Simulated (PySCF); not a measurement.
# Computed structure and properties of [Ta(NC)4]−

System: [Ta(NC)4]− (triplet); start: template (Td). Method: PySCF 2.14.0, UKS B3LYP, Ta def2-SVP with ECP60, N def2-SVP, C def2-SVP; non-relativistic Hamiltonian with scalar-relativistic core potentials where named; density fitting; no spin-orbit coupling.

Input of the relaxation:

```python
mol = gto.M(atom='''
Ta    -0.00000     0.00000    -0.00000
N      1.15980     1.15980     1.15980
C      1.84110     1.84110     1.84110
N     -1.15980    -1.15980     1.15980
C     -1.84110    -1.84110     1.84110
N      1.15980    -1.15980    -1.15980
C      1.84110    -1.84110    -1.84110
N     -1.15980     1.15980    -1.15980
C     -1.84110     1.84110    -1.84110''',
    basis={'Ta': 'def2-SVP', 'N': 'def2-SVP', 'C': 'def2-SVP'},
    ecp={'Ta': 'def2-SVP'},
    charge=-1, spin=2)
mf = dft.UKS(mol, xc='B3LYP')
mf.grids.atom_grid = (50, 194)
mf = mf.density_fit()  # fitting sets: Ta def2-universal-JKFIT, N def2-universal-JKFIT, C def2-universal-JKFIT
mf.conv_tol = 1e-08; mf.max_cycle = 55
mf.kernel(dm0)  # dm0: converged density of the start geometry
# quasi-Newton relaxation in Cartesian coordinates to a largest gradient under 0.00045 Eh/bohr, steps kept in the point group
```

Run from Python with OMP_NUM_THREADS=4; the lines above give its settings. Where DIIS fails, smearing, a level shift and second-order steps follow.
It took 15 s on 4 threads of AMD EPYC 9R45 96-Core Processor (Zen 5), on a shared host, from the converged density of the start.

Course of the relaxation:

| step | energy above end (eV) | largest force component within the symmetry (eV/Å) |
| --- | --- | --- |
| 0 | 0.0980 | 0.601 |
| 1 | 0.0271 | 0.598 |
| 2 | 0.0003 | 0.048 |
| 3 | 0.0000 | 0.002 |

Relaxed geometry (Td):

```xyz
9

Ta    0.0000    0.0000    0.0000
N     1.1865    1.1865    1.1865
C     1.8724    1.8724    1.8724
N    -1.1865   -1.1865    1.1865
C    -1.8724   -1.8724    1.8724
N     1.1865   -1.1865   -1.1865
C     1.8724   -1.8724   -1.8724
N    -1.1865    1.1865   -1.1865
C    -1.8724    1.8724   -1.8724
```

```
    contact      Å
Ta1–N2 (NC)  2.055
Ta1–N4 (NC)  2.055
Ta1–N6 (NC)  2.055
Ta1–N8 (NC)  2.055
```

On the finer grid (75, 302):

```json
{"HOMO": "-1.60 eV", "LUMO": "1.14 eV", "Dipole about the centre of mass": "0.00 D", "Spin squared": "2.013", "Set of Mulliken populations of Ta1 outside the core potential": "s 2.45, p 6.36, d 3.12, f 0.10", "D3(BJ) dispersion energy (not in the energies)": "-0.564 eV"}
```

| atom | Mulliken (e) | Löwdin (e) | spin (e) |
| --- | --- | --- | --- |
| Ta1 | 0.97 | 0.12 | 1.61 |
| N2 | -0.25 | -0.12 | -0.09 |
| C3 | -0.24 | -0.16 | 0.19 |
| N4 | -0.25 | -0.12 | -0.09 |
| C5 | -0.24 | -0.16 | 0.19 |
| N6 | -0.25 | -0.12 | -0.09 |
| C7 | -0.24 | -0.16 | 0.19 |
| N8 | -0.25 | -0.12 | -0.09 |
| C9 | -0.24 | -0.16 | 0.19 |

On the grid (50, 194), as all that follows. Harmonic modes: a minimum within the noise of the softest modes; lowest 50 cm⁻¹ (negative: unstable), highest 2076 cm⁻¹, zero-point energy 0.761 eV.

Taking off one NC (charge -1, singlet; the rest: triplet) in vacuum, both parts rigid, costs 4.99 eV; the small basis without counterpoise inflates it.

Rigid scan of NC along the line from its metal, all other atoms held (where the atom bridges, its other bond changes as well):

```json
{"distance to N2 (Å)": "1.76", "energy (eV)": "1.094"}
{"distance to N2 (Å)": "1.86", "energy (eV)": "0.415"}
{"distance to N2 (Å)": "1.96", "energy (eV)": "0.089"}
{"distance to N2 (Å)": "2.06", "energy (eV)": "0.000"}
{"distance to N2 (Å)": "2.16", "energy (eV)": "0.067"}
{"distance to N2 (Å)": "2.26", "energy (eV)": "0.233"}
{"distance to N2 (Å)": "2.46", "energy (eV)": "0.719"}
{"distance to N2 (Å)": "2.76", "energy (eV)": "1.533"}
{"distance to N2 (Å)": "3.16", "energy (eV)": "2.457"}
{"distance to N2 (Å)": "3.66", "energy (eV)": "3.258"}
```

One start shape was tried, so this needn't be the lowest isomer.

Open shells may have lower solutions than the one found.
